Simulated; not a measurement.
Nd, configuration [Kr] 4d10 4f4 5s1 5p6 6s2 7s1 (not the ground configuration).

All-electron calculation, scalar-relativistic Kohn-Sham, BLYP, spin-polarised, spherical densities, finite nucleus; open shells are filled with parallel spins first (spin-orbit coupling, left out, can overturn this in heavy ions); Fermi nuclear charge, rms radius 4.9123 fm. Program: a radial shooting solver on a logarithmic mesh with Libxc functionals.

Energy parts (eV):
| part | energy |
|---|---|
| total | -261849.15 |
| kinetic | 278669.54 |
| electron-nucleus | -635467.11 |
| Hartree | 101008.32 |
| exchange-correlation | -6059.90 |

Orbitals (lengths in bohr, moments of r in powers of bohr):
| orbital | occ. | eigenvalue (eV) | <r^4> |
|---|---|---|---|
| 1s up | 1 | -43411.91 | 1.526e-06 |
| 1s down | 1 | -43411.81 | 1.526e-06 |
| 2s up | 1 | -7028.589 | 0.0002487 |
| 2s down | 1 | -7028.515 | 0.0002487 |
| 2p up | 3 | -6284.860 | 0.0001831 |
| 2p down | 3 | -6284.788 | 0.0001831 |
| 3s up | 1 | -1531.175 | 0.009939 |
| 3s down | 1 | -1530.001 | 0.009917 |
| 3p up | 3 | -1296.593 | 0.01038 |
| 3p down | 3 | -1295.423 | 0.01036 |
| 3d up | 5 | -970.8192 | 0.008495 |
| 3d down | 5 | -969.8964 | 0.008461 |
| 4s up | 1 | -312.0364 | 0.2527 |
| 4s down | 1 | -308.8539 | 0.2522 |
| 4p up | 3 | -235.2450 | 0.3324 |
| 4p down | 3 | -232.0401 | 0.3315 |
| 4d up | 5 | -126.0844 | 0.5510 |
| 4d down | 5 | -122.8241 | 0.5504 |
| 4f up | 4 | -10.8207 | 5.302 |
| 5s up | 1 | -49.1017 | 8.064 |
| 5p up | 3 | -29.9505 | 15.15 |
| 5p down | 3 | -27.7659 | 16.73 |
| 6s up | 1 | -6.6754 | 376.6 |
| 6s down | 1 | -6.3998 | 410.8 |
| 7s up | 1 | -1.2627 | 15230 |

The highest occupied level is 7s up at -1.263 eV. The spin density at the nucleus is 212.6 e/bohr^3 (1s 0.7, 2s 0.0, 3s -5.7, 4s -0.3, 5s 212.9, 6s 1.5, 7s 3.6). Spin moment in Bohr magnetons: 6. The electron density at the nucleus is 4.724e+05 e/bohr^3 (large components only).

Empty levels of this run are not shown, since the potential may be unsettled where no density lies.

The run behind this needed 0.42 s of wall time on one thread (processor not recorded).
